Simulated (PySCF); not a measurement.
## Structure revision by computed shifts

A compound C$_{3}$H$_{8}$F$_{2}$OSi$_{2}$ gives the data below (simulated from a calculation) and was assigned the structure `CO[SiH2]C([SiH3])=C(F)F`.

$^{13}$C{$^{1}$H} NMR (computed): δ 163.6 (C), 150.8 (CH), 66.4 (CH).

$^{1}$H NMR (400 MHz, computed): δ 7.58 (m, 1H), 4.89 (s, 3H), 4.33 (m, 1H), 4.08 (d, 3H).

Calculated, not measured (PySCF 2.14.0 with density-fitted response routines): coordinates at the GFN2-xTB level, GIAO PBE0/pcSseg-1 shieldings. Gas phase, non-relativistic Hamiltonian, one conformer, equivalent nuclei averaged.

Shifts are taken against calculated references (same method and geometry level): $^{1}$H (σ = 31.72 ppm), $^{13}$C (σ = 186.93 ppm) vs TMS.

Question: Compare with the shifts computed for the proposed structure, pairing carbons in order of shift.

Answer: Numbering as in the mapped SMILES `[CH3:1][O:2][SiH2:3][C:4]([SiH3:5])=[C:6]([F:7])[F:8]`. Each H is labelled by its parent atom.

```tsv
atom	computed for proposal	given list	difference
C6	167.3	163.6	+3.7
C4	67.7	150.8	-83.1
C1	54.0	66.4	-12.4
```

The rms difference is 48.6 ppm and the largest -83.1 ppm at C4 (fully substituted alkene carbon). The carbon types in order of shift don't match either: C, C, CH3 for the proposal against C, CH, CH in the data. The proposal doesn't fit.

Question: Which isomer fits?

Answer: SMILES F/C=C(/F)[C@H]([SiH3])O[SiH3].

- Carbon types of the structure: 1 × C, 2 × CH, leaving 6 H on heteroatoms.
- δC 163.6: fully substituted alkene carbon; the olefinic region.
- δC 150.8: alkene CH; an sp2 carbon of a C=C bond.
- δC 66.4: allylic sp3 CH bonded to O and Si; pulled downfield by the heteroatom.
- δH 4.33: hydrogen on an allylic sp3 CH bonded to O and Si; its carbon carries O, an electronegative neighbour.

This is the structure that produced the data.

Splittings by $^{19}$F in the carbon and heteronuclear signals aren't shown, as no couplings were computed. Shifts are as computed. Against solution values, carbons near 30 ppm lie about +3 ppm off and those near 130 ppm about +5 ppm. Of 1211 compounds with measured shifts, 218 miss one by over three times the rms of a fit or turn the order of signals round; such compounds aren't used in these exercises. Multiplicities follow the n + 1 count of equivalent neighbours, as no J values were calculated; m marks all less simple cases, F and P coupling included.

Of two timed runs behind this (PBE0/pcSseg-1 NMR shielding; inputs of 16 atoms), the shorter needed 50 s of wall time and the longer 53 s, on one thread of Arm Neoverse N1. The hosts were shared with other jobs, which can slow a run.
